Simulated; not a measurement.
Reactions of CH₃F₃Ge (`[CH3][Ge]([F])([F])[F]`).

Program: an electronic-structure code. Geometries: PBE0-D4/def2-TZVP. ΔE: electronic, gas phase. CBS: MP2 limit from def2 TZ/QZ plus the TZ coupled-cluster correction, frozen cores. This one scheme is used for every species, atoms too. Functionals use def2-TZVPP. Open shells (•) are unrestricted, without spin–orbit coupling. Spin–orbit coupling would lower the free atoms: a little for C, F; clearly for Ge. def2 core potentials past Kr. For Cd, Ge, In outer-core shells are correlated without core-valence functions, so the limit isn't a true one: a few kJ/mol of doubt a bond, and 10 to 20 or more in all where bonds break to atoms. Scalar relativity is left out up to krypton. Each species was taken in one conformer, which may not be the lowest. Close contacts that the SMILES don't draw, and that count in the energies: Ge···O 2.15 Å in `CC(=O)[O][Ge]([F])([F])[F]`.

| reaction | PBE-D4 (kcal/mol) | MP2/CBS(def2) (kcal/mol) | HF/CBS(def2) (kcal/mol) | B2PLYP (kcal/mol) |
| --- | --- | --- | --- | --- |
| `[CH3][Ge]([F])([F])[F]` + `[OH][Cd][F]` → `[OH][Ge]([F])([F])[F]` + `[CH3][Cd][F]` | -3.6 | -5.1 | -4.3 | -5.1 |
| `[CH3][Ge]([F])([F])[F]` + `[CH3][In]([CH3])[C](C)(C)C` → `C[C](C)(C)[Ge]([F])([F])[F]` + trimethylindium | -3.7 | -2.1 | -4.1 | -3.6 |
| `[CH3][Ge]([F])([F])[F]` + H–F → `[F][Ge]([F])([F])[F]` + CH₄ | -7.9 | -6.7 | -15.0 | -10.7 |
| `[CH3][Ge]([F])([F])[F]` + H₂O → `[CH3][Ge]([OH])([F])[F]` + H–F | 5.4 | 4.2 | 7.3 | 5.7 |
| `[CH3][Ge]([F])([F])[F]` + `C[S][GeH2][Cl]` → `[F][Ge]([F])([F])[Cl]` + `C[S][GeH2][CH3]` | 11.3 | 11.6 | 11.4 | 11.2 |
| `[CH3][Ge]([F])([F])[F]` + acetic acid → `CC(=O)[O][Ge]([F])([F])[F]` + CH₄ | -3.5 | -3.5 | -2.6 | -3.9 |
| `[CH3][Ge]([F])([F])[F]` + `[CH3][GeH2][C]#N` → `[CH3][Ge]([F])([F])[C]#N` + `[CH3][GeH2][F]` | 6.9 | 7.7 | 7.2 | 7.0 |
| `[CH3][Ge]([F])([F])[F]` + `CSC(O)[SiH3]` → `C[S][Ge]([CH3])([F])[F]` + `OC(F)[SiH3]` | 7.8 | 13.0 | 9.5 | 9.8 |
| `[CH3][Ge]([F])([F])[F]` + NH₃ → `[NH2][Ge]([F])([F])[F]` + CH₄ | -2.1 | -2.9 | -6.0 | -3.8 |
| `[CH3][Ge]([F])([F])[F]` → C• + 3 F• + Ge• + 3 H• | 741.2 | 756.8 | 534.4 | 722.1 |

Give the CCSD(T)/CBS values in the same order. (Estimate.)

The program gave: -3.4, -2.8, -7.1, 4.7, 11.4, -3.6, 7.5, 10.9, -2.8, 733.3 kcal/mol.

Largest T1 diagnostic: 0.017, for `[OH][Cd][F]`.

Wall times of runs on species here (2 to 22 atoms): PBE-D4/def2-TZVPP single point (25 runs), 0.2 to 13 s each on 2 to 4 threads, plus one NVIDIA H100 GPU for 4 of the runs; PBE0-D4/def2-TZVPP single point (25 runs), 0.15 to 11 s each on 2 to 4 threads, plus one NVIDIA H100 GPU for 4 of the runs; CCSD(T)/def2-TZVPP single point (25 runs), 0.25 s to 6.6 min each on 2 to 4 threads, plus one NVIDIA H100 GPU for 4 of the runs; PBE0-D4/def2-TZVP vibrational analysis (22 runs), 0.8 s to 6 min each on 2 to 4 threads, plus one NVIDIA H100 GPU for 2 of the runs. They ran on various AMD EPYC, Arm Neoverse and Intel Xeon processors (where recorded). Some hosts and some GPUs were shared with other jobs. The program was a development build.
